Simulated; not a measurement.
# Nudged elastic band run: CH$_{4}$NSb

Input file:

```yaml
crystal:
  periodic: [false, false, false]
  atoms:
    - { symbol: C, position_ang: [-0.887175, -0.52643, -0.774249] }
    - { symbol: "N", position_ang: [-0.713275, -0.490273, 0.475945] }
    - { symbol: Sb, position_ang: [1.171012, -0.052772, 1.275494] }
    - { symbol: H, position_ang: [-1.884706, -0.800189, -1.168163] }
    - { symbol: H, position_ang: [-0.124894, -0.297332, -1.549237] }
    - { symbol: H, position_ang: [0.628878, 1.456456, 1.878291] }
    - { symbol: H, position_ang: [1.810159, 0.71054, -0.138082] }
basis:
  gaussian: { orbitals: def2-SVP }
hamiltonian:
  xc: r2scanh
neb:
  order_check: false
  images: 5
  f_tol: 0.05
  max_iterations: 60
  initial_path: linear
  final_atoms:
    - { symbol: C, position_ang: [-0.78828491, -0.26930276, -0.57271] }
    - { symbol: "N", position_ang: [-0.24970882, 0.11313724, 0.54686082] }
    - { symbol: Sb, position_ang: [1.70697188, 0.57195885, 1.19862787] }
    - { symbol: H, position_ang: [-1.86456092, -0.4431689, -0.64452572] }
    - { symbol: H, position_ang: [-0.1517533, -0.41629491, -1.4474073] }
    - { symbol: H, position_ang: [-0.92192032, 0.22368658, 1.30707144] }
    - { symbol: H, position_ang: [2.26925539, 0.21998389, -0.3879181] }
```

Command:

```bash
$ dft run input.yaml --threads 2 --pin off --max-ram 3072MiB --backend cpu --events-out ev --progress --plain --runs-dir out
```

Output, in part (warnings, iteration lines, the closing report on the highest movable image, with atoms numbered from 0):

```
NEB end point (image 0): max|allowed force component| = 5.855e-3 eV/Å (the criterion of neb.relax_end_points is 1.000e-2)
NEB end point (image 6): max|allowed force component| = 1.301e-2 eV/Å (the criterion of neb.relax_end_points is 1.000e-2)
NEB iter   1: max|band force component| = 3.174e0 eV/Å  barrier→ = 2.2548 eV  barrier← = 2.3591 eV  Δτ_max = 0.1939 Å  (184 SCF iters)
NEB iter   2: max|band force component| = 2.070e0 eV/Å  barrier→ = 1.7554 eV  barrier← = 1.8597 eV  Δτ_max = 0.1960 Å  (165 SCF iters)
NEB iter   3: max|band force component| = 2.131e0 eV/Å  barrier→ = 2.0712 eV  barrier← = 2.1755 eV  Δτ_max = 0.0993 Å  (151 SCF iters)
NEB iter   4: max|band force component| = 1.038e0 eV/Å  barrier→ = 1.8114 eV  barrier← = 1.9157 eV  Δτ_max = 0.0775 Å  (149 SCF iters)
NEB iter   5: max|band force component| = 3.744e-1 eV/Å  barrier→ = 1.7414 eV  barrier← = 1.8457 eV  CI = image 3  Δτ_max = 0.0332 Å  (147 SCF iters)
NEB iter   6: max|band force component| = 2.000e-1 eV/Å  barrier→ = 1.7338 eV  barrier← = 1.8381 eV  CI = image 3  Δτ_max = 0.0209 Å  (147 SCF iters)
NEB iter   7: max|band force component| = 9.263e-2 eV/Å  barrier→ = 1.7296 eV  barrier← = 1.8340 eV  CI = image 3  Δτ_max = 0.0143 Å  (148 SCF iters)
NEB iter   8: max|band force component| = 3.978e-2 eV/Å  barrier→ = 1.7289 eV  barrier← = 1.8332 eV  CI = image 3  Δτ_max = 0.0000 Å  (270 SCF iters)
Total energy: -9124.90066214 eV, -335.3339142537 hartree
Atom 0 at    -0.930054    -0.094288    -0.630056 Å, force     0.000807    -0.002089     0.028912 eV/Å
Atom 1 at    -0.515137    -0.280442     0.569737 Å, force    -0.016452     0.007923    -0.031235 eV/Å
Atom 2 at     1.512801    -0.460563     1.226147 Å, force     0.029024    -0.006768     0.013814 eV/Å
Atom 3 at    -1.981173     0.196355    -0.791028 Å, force     0.000199     0.004328    -0.008560 eV/Å
Atom 4 at    -0.304108    -0.211776    -1.533235 Å, force     0.004781    -0.002784     0.004746 eV/Å
Atom 5 at     0.024162     0.650491     1.376940 Å, force    -0.009787    -0.001639     0.000995 eV/Å
Atom 6 at     2.193507     0.200223    -0.218506 Å, force    -0.008573     0.001028    -0.008672 eV/Å
Dipole moment:     0.089505     0.079865    -0.168699 e Å
```

The run converged. Another band between the same ends (5 images) ends at a top of the same energy, where a vibrational analysis finds 1 clearly imaginary mode. The orbitals stay closed-shell, which can raise the energy where a bond breaks towards radicals; this wasn't checked here.

Final band (atoms are numbered from 1 in the order of the input):

```tsv
image	path coordinate (Å)	energy (eV)	Sb3–H6 (Å)	N2–H6 (Å)
0	0.00	0.00	1.71	2.75
1	0.53	0.14	1.70	2.45
2	1.06	0.79	1.71	1.96
3	1.58	1.73	1.86	1.35
4	2.11	0.78	2.27	1.04
5	2.64	-0.01	2.60	1.02
6	3.16	-0.10	2.65	1.02
```

Time of the run: 110 s on 2 threads of Arm Neoverse V2, with other jobs on the host, peak memory 0.19 GiB.
